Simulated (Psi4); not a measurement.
IRb, charge +1, doublet, geometry from GFN2-xTB (such geometries of metal compounds can be far from the true shape) (a state made from the parent by changing its charge; the spin is typed, not shown lowest) (all electrons, no relativity).

Psi4 was given this input:
```
memory 2 GB

molecule mol {
1 2
Rb   -0.000000   -0.000000   -2.216129
I     0.000000    0.000000    1.547109
}

set {
  basis sto-3g
  reference uks
  scf_type pk
}

energy('b3lyp')
print_variables()
```

**Question.** What does this run give for the nuclear repulsion energy, <S^2>, number of basis functions, total energy?

**Answer.** 
```yaml
nuclear_repulsion_energy: 275.7510 Eh
"<S^2>": 0.750
number_of_basis_functions: 49
total_energy: -9761.841733 Ha
```

These values belong to the state on which the SCF converged, which isn't shown to be the lowest.
